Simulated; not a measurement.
Reactions of `C[CH](Cl)[GeH3]`.

Gas-phase electronic energies from the program, PBE0-D4/def2-TZVP geometries. CBS: MP2 limit from def2 TZ/QZ plus the TZ coupled-cluster correction, frozen cores. This one scheme is used for every species. Double bonds are as drawn, so ΔE can hold a change between cis and trans. DFT in def2-TZVPP. B3LYP here is the variant with VWN-RPA as its local correlation; programs differ in this. Triplets are unrestricted, without spin–orbit coupling. def2 core potentials past Kr. For Ga, Ge, In, Se outer-core shells are correlated without core-valence functions, which leaves a few kJ/mol of doubt a bond. Scalar relativity is left out up to krypton. Each species was taken in one conformer, which may not be the lowest. Close contacts that the SMILES don't draw, and that count in the energies: Cl···B 2.13 Å in `BC(C)Cl`; S···B 2.10 Å in `BC([SiH3])=S`.

| reaction | B3LYP-D4 (kcal/mol) | PBE-D4 (kcal/mol) | CCSD(T)/CBS(def2) (kcal/mol) |
| --- | --- | --- | --- |
| `C[CH](Cl)[GeH3]` + `CCO[SiH3]` → `[SiH3][O][GeH3]` + `CCC(C)Cl` | -25.7 | -23.9 | -26.7 |
| `C[CH](Cl)[GeH3]` + `BN/C=N/C=C` → `BN/C=[N]/[GeH3]` + `C=CC(C)Cl` | -8.4 | -6.4 | -9.3 |
| `C[CH](Cl)[GeH3]` + H₂ → `Cl[CH2][GeH3]` + CH₄ | -15.4 | -14.2 | -14.1 |
| `C[CH](Cl)[GeH3]` + `BC=C` → `C=[CH][GeH3]` + `BC(C)Cl` | 1.2 | -1.9 | 0.9 |
| `C[CH](Cl)[GeH3]` + `C[O][Ga]([OH])[OH]` → `C[O][Ga]([OH])[O]C` + `Cl[CH2][GeH3]` | 14.7 | 15.8 | 17.2 |
| `C[CH](Cl)[GeH3]` + H₂ → `C[CH2][GeH3]` + HCl | -18.6 | -17.6 | -18.6 |
| `C[CH](Cl)[GeH3]` + `BC([SiH3])=S` → `[SiH3][C](=S)[GeH3]` + `BC(C)Cl` | 5.0 | 6.8 | 5.2 |
| `C[CH](Cl)[GeH3]` → `Cl[CH2][GeH3]` + `[CH2]` (triplet) | 103.7 | 107.1 | 106.2 |
| `C[CH](Cl)[GeH3]` + `C[Se]C(O)F` → `C[CH](Cl)[GeH2][F]` + `C[Se]CO` | -29.7 | -28.1 | -30.5 |
| `C[CH](Cl)[GeH3]` + `[Cl][InH][Cl]` → `[Cl][In]([Cl])[GeH3]` + `CCCl` | -22.7 | -22.5 | -21.0 |

Largest T1 diagnostic: 0.020, for `BC([SiH3])=S`.

Wall times of runs on species here (2 to 14 atoms): PBE-D4/def2-TZVPP single point (26 runs), 0.1 to 10 s each on 2 to 4 threads, plus one NVIDIA H100 GPU for one of the runs; PBE0-D4/def2-TZVP vibrational analysis (18 runs), 0.15 s to 11 min each on 2 to 4 threads. They ran on various AMD EPYC, Arm Neoverse and Intel Xeon processors (where recorded). Some hosts and some GPUs were shared with other jobs. The program was a development build.
